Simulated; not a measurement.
All values below come from frozen-core CCSD(T)/cc-pVTZ // r2SCAN-D4/def2-TZVP run with an electronic-structure code.

Input:
```yaml
crystal:
  periodic: [false, false, false]
  atoms:
    - { symbol: O, position_ang: [-0.312747, 2.331503, -0.02223] }
    - { symbol: C, position_ang: [0.108354, 1.258829, -0.03145] }
    - { symbol: B, position_ang: [-0.746064, -0.893881, 0.068973] }
    - { symbol: B, position_ang: [0.564325, -0.121139, -0.037349] }
    - { symbol: H, position_ang: [-1.801199, -1.414342, 0.15271] }
    - { symbol: H, position_ang: [1.709508, -0.436834, -0.111694] }
basis:
  gaussian: { orbitals: cc-pVTZ }
correlation:
  method: ccsd_t
```

Output:

```
WARN dft: RAYON_NUM_THREADS=2 ignored (pool sized by the plan → 2); use --threads N
Functional definition: HF
869 factors; integrals over basis functions are off by at most 1.2e-3 eV
mean field evaluation 1: about -4439.2104 eV, gradient 3.0e1 eV
mean field evaluation 2: about -4439.2139 eV, gradient 3.0e1 eV
mean field evaluation 4: about -4441.5619 eV, gradient 4.8e0 eV
mean field evaluation 8: about -4441.6338 eV, gradient 1.4e-1 eV
mean field evaluation 16: about -4441.6222 eV, gradient 1.3e0 eV
mean field -4441.63403088 eV, -163.2270399873 hartree, gradient 1.9e-6 eV, S^2 0.000000; 0 other end points of the search recorded, 0 dependent functions left out; unrestricted orbitals would lower it
4 core orbitals not correlated
reference -4441.63403088 eV, -163.2270399873 hartree; 9, 9 occupied and 135, 135 virtual orbitals, 869 factors
second order -15.57255214 eV of doubles, -0.00000000 eV of singles
cycle   1  -15.33704869 eV  change    2.4e-1 eV  update   1.2e-1
cycle   2  -15.86630324 eV  change   -5.3e-1 eV  update   4.5e-2
cycle   3  -16.00891904 eV  change   -1.4e-1 eV  update   2.2e-2
cycle   4  -15.99521472 eV  change    1.4e-2 eV  update   5.9e-3
cycle   5  -15.99126580 eV  change    3.9e-3 eV  update   2.8e-3
cycle   6  -15.99257656 eV  change   -1.3e-3 eV  update   9.6e-4
cycle   7  -15.99213790 eV  change    4.4e-4 eV  update   4.9e-4
cycle   8  -15.99204499 eV  change    9.3e-5 eV  update   1.7e-4
cycle   9  -15.99215032 eV  change   -1.1e-4 eV  update   7.8e-5
cycle  10  -15.99213230 eV  change    1.8e-5 eV  update   3.3e-5
cycle  11  -15.99212288 eV  change    9.4e-6 eV  update   1.3e-5
perturbative correction -0.87570845 eV, -0.0321816921 hartree
Total energy: -4458.50186222 eV, -163.8469213555 hartree
```

Cost: around 30 core-seconds (rough).
